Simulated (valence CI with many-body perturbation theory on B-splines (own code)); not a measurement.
Fr⁴⁵⁺: E2, M1 decay

Calculated by relativistic CI+MBPT: six valence electrons over a frozen Dirac-Fock core [Kr], radial functions for each j: 7 s, 7 p, 8 d, 6 f, 4 g, 1 h, with the one-electron correlation potential Σ1, the two-electron term Σ2, the three-electron term Σ3, Breit, model QED; selected CI, second order for the rest, scaled by the run's own slope (own B-spline code, finite nucleus).

The last digits are not significant, and no measured levels were compared; by estimate large intervals hold to a few tenths of a per cent, small ones and those within an open d or f shell to about a per cent. Among the levels kept, up to 690 cm⁻¹ of a level comes from second order outside the variational space, and about a tenth of that is noise between levels of different J, which matters for small intervals. The list stops below the first excitations out of the core. Only levels of the ground parity were solved; by the run's estimate the other parity begins above the list, which can be wrong where configurations are misplaced.

Lines 51 to 100 of 108 in falling wavelength, among levels below 1349500 cm⁻¹, chosen from the decays that carry over 1 % of a level's rate. Wavelengths and rates use the calculated energies. Electric multipoles are in the length gauge with retardation, E1 and E2 with the static RPA response of the core. M1 uses the relativistic operator with retardation. S is in atomic units (e²a₀⁴ for E2 and M2, e²a₀⁶ for E3), for M1 in squared Bohr magnetons. Weak lines are less certain than strong ones. Lines between different terms over intervals too small for the method are left out, as are lines whose strength nearly cancels. The highest levels of a list are the least certain.

Levels are named by their leading jj configuration (3d3/2^4 stands for four electrons in 3d with j = 3/2), which in mixed levels can hold well under half, so a name can repeat and another be missing. Letters in brackets count levels of one name in rising energy.

```csv
λ vac (Å),Upper,Lower,Type,A (s⁻¹),S (a.u.)
291.1,(4d3/2 4d5/2^5) J=4,(4d3/2^2 4d5/2^4) J=3 [b],M1,2.76e+05,2.27e+00
290.4,(4d3/2^2 4d5/2^4) J=2 [c],(4d3/2^3 4d5/2^3) J=1 [b],M1,1.91e+05,8.67e-01
288.7,(4d3/2^3 4d5/2^3) J=5,(4d3/2^4 4d5/2^2) J=4,M1,1.51e+05,1.48e+00
288.2,(4d3/2^2 4d5/2^4) J=4 [b],(4d3/2^3 4d5/2^3) J=3 [b],M1,1.06e+05,8.50e-01
286.7,(4d3/2 4d5/2^5) J=1,(4d3/2^2 4d5/2^4) J=0 [a],M1,5.29e+05,1.39e+00
286.7,(4d3/2^3 4d5/2^3) J=3 [b],(4d3/2^4 4d5/2^2) J=2,M1,6.61e+04,4.04e-01
286.4,(4d3/2^3 4d5/2^3) J=6,(4d3/2^4 4d5/2^2) J=4,E2,4.67e+01,1.04e-03
286.0,(4d3/2^2 4d5/2^4) J=2 [b],(4d3/2^3 4d5/2^3) J=3 [b],M1,1.97e+05,8.54e-01
285.7,(4d3/2^2 4d5/2^4) J=6,(4d3/2^3 4d5/2^3) J=6,M1,3.06e+05,3.44e+00
284.0,(4d3/2^2 4d5/2^4) J=4 [a],(4d3/2^3 4d5/2^3) J=4 [a],M1,1.02e+06,7.77e+00
283.5,(4d3/2^2 4d5/2^4) J=6,(4d3/2^3 4d5/2^3) J=5,M1,1.32e+05,1.45e+00
283.3,(4d3/2 4d5/2^5) J=3,(4d3/2^2 4d5/2^4) J=4 [b],M1,1.95e+05,1.15e+00
283.0,(4d3/2^2 4d5/2^4) J=4 [c],(4d3/2^3 4d5/2^3) J=3 [c],M1,3.04e+05,2.30e+00
280.5,(4d3/2^2 4d5/2^4) J=2 [b],(4d3/2^3 4d5/2^3) J=2 [a],M1,3.49e+05,1.43e+00
279.1,(4d3/2 4d5/2^5) J=2,(4d3/2^2 4d5/2^4) J=1,M1,4.66e+05,1.88e+00
278.9,(4d3/2^2 4d5/2^4) J=4 [c],(4d3/2^3 4d5/2^3) J=4 [b],M1,2.29e+05,1.66e+00
277.8,(4d3/2 4d5/2^5) J=1,(4d3/2^2 4d5/2^4) J=2 [a],M1,2.05e+06,4.89e+00
277.0,(4d3/2^2 4d5/2^4) J=3 [a],(4d3/2^3 4d5/2^3) J=4 [a],M1,4.18e+05,2.30e+00
273.0,(4d3/2^2 4d5/2^4) J=3 [a],(4d3/2^3 4d5/2^3) J=3 [a],M1,4.98e+05,2.63e+00
272.7,(4d3/2 4d5/2^5) J=4,(4d3/2^2 4d5/2^4) J=5,M1,5.49e+05,3.71e+00
270.1,(4d3/2^2 4d5/2^4) J=5,(4d3/2^3 4d5/2^3) J=4 [a],M1,4.17e+04,3.36e-01
269.8,(4d3/2 4d5/2^5) J=3,(4d3/2^2 4d5/2^4) J=3 [b],M1,1.77e+05,9.00e-01
264.9,(4d3/2^3 4d5/2^3) J=3 [b],(4d3/2^4 4d5/2^2) J=4,M1,2.17e+05,1.05e+00
264.4,(4d3/2^2 4d5/2^4) J=4 [b],(4d3/2^3 4d5/2^3) J=5,M1,4.25e+05,2.62e+00
264.0,(4d3/2^3 4d5/2^3) J=0,(4d3/2^4 4d5/2^2) J=2,E2,2.83e+03,3.24e-03
260.3,(4d3/2^2 4d5/2^4) J=1,(4d3/2^3 4d5/2^3) J=1 [a],M1,3.75e+05,7.35e-01
259.9,(4d3/2 4d5/2^5) J=4,(4d3/2^2 4d5/2^4) J=4 [a],M1,9.20e+05,5.39e+00
254.2,(4d3/2^2 4d5/2^4) J=3 [b],(4d3/2^3 4d5/2^3) J=4 [a],M1,7.25e+04,3.09e-01
253.3,(4d3/2 4d5/2^5) J=2,(4d3/2^2 4d5/2^4) J=3 [a],M1,6.17e+05,1.86e+00
253.2,(4d3/2^2 4d5/2^4) J=2 [c],(4d3/2^3 4d5/2^3) J=3 [b],M1,4.19e+04,1.26e-01
250.4,(4d3/2^3 4d5/2^3) J=1 [b],(4d3/2^4 4d5/2^2) J=2,M1,2.76e+04,4.82e-02
249.8,(4d3/2^2 4d5/2^4) J=2 [b],(4d3/2^3 4d5/2^3) J=1 [a],M1,1.22e+04,3.53e-02
249.0,(4d3/2^2 4d5/2^4) J=2 [c],(4d3/2^3 4d5/2^3) J=2 [a],M1,4.95e+04,1.42e-01
248.1,(4d3/2 4d5/2^5) J=3,(4d3/2^2 4d5/2^4) J=3 [a],M1,5.97e+05,2.37e+00
247.3,(4d3/2^3 4d5/2^3) J=2 [b],(4d3/2^4 4d5/2^2) J=2,M1,6.53e+04,1.83e-01
244.9,(4d3/2^3 4d5/2^3) J=3 [c],(4d3/2^4 4d5/2^2) J=2,M1,9.84e+04,3.75e-01
242.8,(4d3/2 4d5/2^5) J=3,(4d3/2^2 4d5/2^4) J=4 [a],M1,1.30e+05,4.82e-01
242.2,(4d3/2^2 4d5/2^4) J=4 [c],(4d3/2^3 4d5/2^3) J=3 [b],M1,9.19e+03,4.36e-02
240.2,(4d3/2^2 4d5/2^4) J=2 [d],(4d3/2^3 4d5/2^3) J=3 [c],M1,1.69e+05,4.35e-01
240.1,(4d3/2^2 4d5/2^4) J=4 [b],(4d3/2^3 4d5/2^3) J=3 [a],M1,5.26e+04,2.43e-01
238.6,(4d3/2^2 4d5/2^4) J=2 [b],(4d3/2^3 4d5/2^3) J=3 [a],M1,1.05e+05,2.65e-01
238.0,(4d3/2^2 4d5/2^4) J=2 [d],(4d3/2^3 4d5/2^3) J=2 [b],M1,3.43e+04,8.57e-02
235.2,(4d3/2^2 4d5/2^4) J=2 [d],(4d3/2^3 4d5/2^3) J=1 [b],M1,1.93e+05,4.65e-01
232.8,(4d3/2 4d5/2^5) J=2,(4d3/2^2 4d5/2^4) J=2 [a],M1,2.21e+05,5.16e-01
231.5,(4d3/2^3 4d5/2^3) J=4 [b],(4d3/2^4 4d5/2^2) J=4,M1,1.19e+04,4.91e-02
231.5,(4d3/2^3 4d5/2^3) J=4 [b],(4d3/2^4 4d5/2^2) J=4,E2,6.87e+02,3.67e-03
230.9,(4d3/2^3 4d5/2^3) J=2 [b],(4d3/2^4 4d5/2^2) J=4,E2,1.29e+03,3.79e-03
228.8,(4d3/2^3 4d5/2^3) J=3 [c],(4d3/2^4 4d5/2^2) J=4,M1,8.80e+04,2.74e-01
228.4,(4d3/2 4d5/2^5) J=3,(4d3/2^2 4d5/2^4) J=2 [a],M1,4.35e+04,1.34e-01
215.4,(4d3/2^2 4d5/2^4) J=2 [c],(4d3/2^3 4d5/2^3) J=3 [a],M1,9.49e+04,1.76e-01
```

The run behind this took 19 min (wall time) on one thread of Intel Xeon at 2.3 GHz. The host was shared, so the time is rough.
